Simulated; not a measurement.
A nudged elastic band was laid between two geometries of a periodic cell of 15 atoms, Ag12H2N (surface Ag(111), adsorbate NH2).

Computed with DFT PBE, scalar-relativistic, plane waves, PAW. Settings: cutoff 420 eV, k mesh 3x3x1, gaussian smearing 0.15 eV, no spin polarisation.

```json
{
 "movable images": "1",
 "climbing image": "yes",
 "spring": "5.0 eV/Å²",
 "optimiser": "quadratic models (default)",
 "start path": "default",
 "force threshold": "0.05 eV/Å",
 "iteration limit": "50",
 "end points": "relaxed",
 "atoms held": "1 to 4"
}
```

First end point:

```xyz
15
Lattice="5.7841 0.0000 0.0000 2.8921 5.0092 0.0000 0.0000 0.0000 16.7227" Properties=species:S:1:pos:R:3
Ag 1.446 0.835 1.000
Ag 4.338 0.835 1.000
Ag 2.892 3.339 1.000
Ag 5.784 3.339 1.000
Ag 0.000 1.699 3.554
Ag 2.892 1.688 3.431
Ag 1.458 4.154 3.415
Ag 4.326 4.154 3.415
Ag 0.000 -0.035 5.768
Ag 2.892 -0.076 5.710
Ag 1.410 2.452 5.993
Ag 4.375 2.451 5.993
N 2.892 2.495 7.641
H 2.892 3.318 8.243
H 2.892 1.675 8.249
```

Last end point:

```xyz
15
Lattice="5.7841 0.0000 0.0000 2.8921 5.0092 0.0000 0.0000 0.0000 16.7227" Properties=species:S:1:pos:R:3
Ag 1.446 0.835 1.000
Ag 4.338 0.835 1.000
Ag 2.892 3.339 1.000
Ag 5.784 3.339 1.000
Ag 0.001 1.661 3.513
Ag 2.893 1.678 3.462
Ag 1.457 4.169 3.526
Ag 4.330 4.169 3.527
Ag 0.003 0.142 6.944
Ag 2.894 -0.022 5.833
Ag 1.408 2.443 5.875
Ag 4.382 2.442 5.876
N 2.895 3.127 7.258
H 5.788 1.858 7.022
H 2.894 2.733 8.201
```

(1) What changes between the two ends?

(2) What energy profile does the band end with?

(3) What is the geometry of the highest image?

Results:

(1) Contacts lost: Ag5–Ag9, Ag7–Ag9, Ag8–Ag9, N13–H14. Contacts made: Ag9–N13, Ag9–H14, Ag11–H14, Ag12–H14. The atom that moves furthest is H14, by 3.47 Å; four of its nearest neighbours are N13 1.02, H15 1.64, Ag12 2.83, Ag11 2.83 Å at the first end and Ag9 1.72, Ag11 1.90, Ag12 1.91, N13 3.17 Å at the last.

(2) The run converged. The highest image is number 1 of 0 to 2, 2.36 eV above the first end and 0.62 eV above the last; the last end lies 1.73 eV above the first. Neighbouring images differ by up to 2.4 eV, so the band resolves the path poorly. The order of the point at the top wasn't checked. So few images can step over the top or miss a turn of the path. Limits of this set-up: coarse k mesh, thin slab, slab without dipole correction, odd electron count without spin, a typed lattice constant that wasn't relaxed here.

```json
{"image": "0", "path coordinate (Å)": "0.00", "energy (eV)": "0.00", "Ag5–Ag9 (Å)": "2.81", "Ag7–Ag9 (Å)": "2.88", "Ag8–Ag9 (Å)": "2.87"}
{"image": "1", "path coordinate (Å)": "2.80", "energy (eV)": "2.36", "Ag5–Ag9 (Å)": "3.63", "Ag7–Ag9 (Å)": "3.61", "Ag8–Ag9 (Å)": "3.93"}
{"image": "2", "path coordinate (Å)": "4.54", "energy (eV)": "1.73", "Ag5–Ag9 (Å)": "3.75", "Ag7–Ag9 (Å)": "3.84", "Ag8–Ag9 (Å)": "3.83"}
```

(3) 
```xyz
15
Lattice="5.7841 0.0000 0.0000 2.8921 5.0092 0.0000 0.0000 0.0000 16.7227" Properties=species:S:1:pos:R:3
Ag 1.446 0.835 1.000
Ag 4.338 0.835 1.000
Ag 2.892 3.339 1.000
Ag 5.784 3.339 1.000
Ag 0.026 1.668 3.543
Ag 2.883 1.700 3.429
Ag 1.463 4.205 3.569
Ag 4.332 4.186 3.459
Ag -0.280 0.199 6.844
Ag 2.779 0.057 5.823
Ag 1.342 2.500 5.946
Ag 4.377 2.538 5.755
N 2.899 3.096 7.350
H 4.133 1.794 7.313
H 2.795 2.770 8.318
```

Time of the run: 3 min on 4 threads of Intel(R) Xeon(R) Platinum 8488C (Sapphire Rapids), with other jobs on the host, peak memory 1.9 GiB.
